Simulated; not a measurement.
A set of 12 reactions (ligand exchange), with CCSD(T)/CBS values in kJ/mol:

```tsv
reaction	ΔE
`N[SiH2][SiH2]N` + HI → `N[SiH2]I` + `N[SiH3]`	-110.2
`FC(F)([SiH3])Cl` + `N=C(O)[SiH3]` → `N=C([SiH3])O[SiH3]` + `FC(F)Cl`	-107.8
`[CH3][Al-]1([F])[O]C(C(F)(F)F)=CC(C(F)(F)F)=[O+]1` + H–F → `FC(F)(F)C1=CC(C(F)(F)F)=[O+][Al-]([F])([F])[O]1` + CH₄	-180.5
`C[O][Ge]([OH])([SiH3])[Cl]` + `N[SiH](N)O` → `N[SiH](N)O[SiH3]` + `C[O][GeH]([OH])[Cl]`	-82.9
`[OH][In]([OH])[O][SiH3]` + `OBCO` → `OCBO[SiH3]` + `[OH][In]([OH])[OH]`	26.0
`[CH3][GeH2][CH3]` + `OC=S` → `[CH3][GeH2][O]C=S` + CH₄	-57.5
`CSB[SiH3]` + `NC(N)=O` → `NC(=O)N[SiH3]` + `BSC`	-62.3
`C#[C][AlH][CH3]` + H₂S → `[CH3][AlH][SH]` + `C#C`	-58.7
`C#C[SiH](Cl)Cl` + H₂S → `S[SiH](Cl)Cl` + `C#C`	-22.6
`C[NH][In]([CH3])[F]` + HCl → `[CH3][In]([F])[Cl]` + CH₃NH₂	-105.1
`O[SiH2][SiH2][SnH3]` + `O=CO` → `O=CO[SiH2][SiH2]O` + `[SnH4]`	-48.7
`N/C(Cl)=[CH]/[GeH3]` + `OBF` → `FB[O][GeH3]` + `C=C(N)Cl`	-27.1
```

Program: an electronic-structure code. Geometries: PBE0-D4/def2-TZVP. ΔE: electronic, gas phase. CCSD(T)/CBS is the MP2 limit (def2-TZVPP, def2-QZVPP) plus CCSD(T) − MP2 in def2-TZVPP, frozen cores. Small cases extrapolate CCSD(T) itself. Functionals use def2-TZVPP. B3LYP here is the variant with VWN-RPA as its local correlation; programs differ in this. def2 core potentials past Kr. For Ge, I, In, Sn outer-core shells are correlated without core-valence functions, which leaves a few kJ/mol of doubt a bond. Scalar relativity is left out up to krypton. One conformer a species, not always the lowest.

Give the mean, mean absolute and largest difference (level minus CCSD(T)/CBS, kJ/mol) for: PBE-D4, B3LYP-D4, ωB97X-V, B2PLYP, r2SCAN, B3LYP, HF/def2-TZVPP, SCS-MP2/def2-TZVPP, CCSD/def2-TZVPP, CCSD(T)/def2-TZVPP, HF/def2-QZVPP, MP2/def2-QZVPP, MP2/CBS(def2), CCSD/CBS(def2). (An estimate is asked.)

The program gave:
| level | mean | mean absolute | largest |
| --- | --- | --- | --- |
| PBE-D4 | 7.7 | 9.3 | 23.8 |
| B3LYP-D4 | -1.6 | 4.3 | -7.3 |
| ωB97X-V | -1.4 | 3.5 | -8.7 |
| B2PLYP | -3.4 | 4.6 | -8.8 |
| r2SCAN | -0.6 | 4.0 | -10.7 |
| B3LYP | -2.6 | 5.4 | -11.5 |
| HF/def2-TZVPP | -15.4 | 17.3 | -31.3 |
| SCS-MP2/def2-TZVPP | -4.3 | 6.2 | -11.0 |
| CCSD/def2-TZVPP | -1.6 | 4.1 | -8.0 |
| CCSD(T)/def2-TZVPP | 0.2 | 2.8 | 7.7 |
| HF/def2-QZVPP | -16.4 | 18.5 | -33.2 |
| MP2/def2-QZVPP | -2.5 | 3.4 | -11.4 |
| MP2/CBS(def2) | -2.2 | 3.3 | -14.3 |
| CCSD/CBS(def2) | -1.7 | 1.9 | -4.1 |

The largest T1 diagnostic in the set is 0.018, for `OC=S` (customary mark 0.02).

CCSD(T)/CBS is a level of theory with its own doubt, and the functionals carry their triple-zeta basis error, so these figures describe this set and don't rank the functionals.

Wall times of runs on species here (2 to 20 atoms): PBE-D4/def2-TZVPP single point (45 runs), 0.2 to 8.5 s each on 2 to 11 threads, plus one NVIDIA H100 GPU for 5 of the runs; wB97X-V/def2-TZVPP single point (45 runs), 0.4 to 18 s each on 2 to 11 threads, plus one NVIDIA H100 GPU for 5 of the runs; MP2/def2-QZVPP single point (30 runs), 3.1 to 39 s each on 2 to 11 threads, plus one NVIDIA H100 GPU for 6 of the runs; PBE0-D4/def2-TZVP vibrational analysis (34 runs), 1.2 s to 4.8 min each on 2 to 4 threads, plus one NVIDIA H100 GPU for one of the runs. They ran on various AMD EPYC, Arm Neoverse and Intel Xeon processors (where recorded). Some hosts and some GPUs were shared, so the times are rough. The program was a development build.
